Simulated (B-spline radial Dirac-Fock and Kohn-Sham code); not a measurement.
**Binding energies of Ir⁶⁺**

System: iridium as Ir⁶⁺, [Xe] 4f14 5d3, inside a Watson sphere of charge -6 and radius 1.6 Å (a model of the Madelung potential; inside it an electron's potential energy is raised by 54.0 eV); nuclear rms radius 5.4032 fm (A = 193).

Input file task.json (cfg lists n, l and occupation; rrms is the nuclear radius in fm):

```json
{"items": [{
  "Z": 77,
  "q": 6,
  "cfg": [[1, 0, 2], [2, 0, 2], [2, 1, 6], [3, 0, 2], [3, 1, 6], [3, 2, 10], [4, 0, 2], [4, 1, 6], [4, 2, 10], [4, 3, 14], [5, 0, 2], [5, 1, 6], [5, 2, 3]],
  "A": 193,
  "rrms": 5.4032,
  "watson": [-6, 1.6],
  "do": ["binding"]
}]}
```

Launch: `python xray_run.py task.json out`

Method: Dirac-Fock (average of configuration) total-energy differences with a finite nucleus, the Breit interaction including its frequency dependence, and self-energy and vacuum-polarisation corrections. Computed with a B-spline atomic structure program. Electron correlation is not included. Energies are counted from the vacuum level.

All terms are in eV, carry their sign (relaxation lowers the binding energy) and add up to the binding energy; ⟨r⟩ is the mean radius of the orbital in the initial state.

| subshell | −ε (Koopmans) | relaxation | Gaunt | retardation | QED | binding energy | ⟨r⟩ (bohr) |
| --- | --- | --- | --- | --- | --- | --- | --- |
| 1s | 76639.0 | -87.91 | -288.14 | 26.59 | -137.55 | 76152.0 | 0.017 |
| 2s | 13572.7 | -51.58 | -32.00 | 2.30 | -20.50 | 13471.0 | 0.073 |
| 2p1/2 | 12975.4 | -56.26 | -54.96 | 5.81 | -0.20 | 12869.7 | 0.060 |
| 2p3/2 | 11344.7 | -52.79 | -37.34 | 8.06 | -2.12 | 11260.6 | 0.069 |
| 3s | 3262.0 | -27.95 | -5.80 | 0.37 | -4.76 | 3223.9 | 0.190 |
| 3p1/2 | 2995.8 | -29.06 | -10.25 | 0.94 | -0.17 | 2957.2 | 0.180 |
| 3p3/2 | 2633.6 | -27.19 | -6.63 | 1.52 | -0.54 | 2600.7 | 0.195 |
| 3d3/2 | 2195.0 | -30.08 | -4.43 | 0.40 | 0.36 | 2161.3 | 0.171 |
| 3d5/2 | 2117.5 | -29.42 | -2.99 | 0.44 | 0.15 | 2085.7 | 0.175 |
| 4s | 753.4 | -10.25 | -1.19 | 0.08 | -1.16 | 740.8 | 0.423 |
| 4p1/2 | 640.0 | -10.14 | -2.15 | 0.20 | -0.02 | 627.9 | 0.427 |
| 4p3/2 | 553.4 | -9.00 | -1.25 | 0.33 | -0.11 | 543.3 | 0.459 |
| 4d3/2 | 367.3 | -8.80 | -0.59 | 0.05 | 0.09 | 358.0 | 0.472 |
| 4d5/2 | 351.0 | -8.43 | -0.29 | 0.06 | 0.05 | 342.4 | 0.483 |
| 4f5/2 | 112.6 | -7.82 | 0.16 | -0.05 | 0.06 | 105.0 | 0.523 |
| 4f7/2 | 109.4 | -7.62 | 0.28 | -0.05 | 0.05 | 102.0 | 0.530 |
| 5s | 141.3 | -1.58 | -0.20 | 0.01 | -0.22 | 139.3 | 0.974 |
| 5p1/2 | 101.6 | -1.40 | -0.33 | 0.03 | 0.00 | 99.91 | 1.043 |
| 5p3/2 | 86.44 | -1.13 | -0.17 | 0.05 | -0.01 | 85.18 | 1.122 |
| 5d | 33.67 | -0.60 | -0.01 | 0.00 | 0.01 | 33.07 | 1.399 |

For the deepest level, K (1s), the Breit terms make up -0.343 % of the binding energy, QED -0.181 % and orbital relaxation -0.115 %.
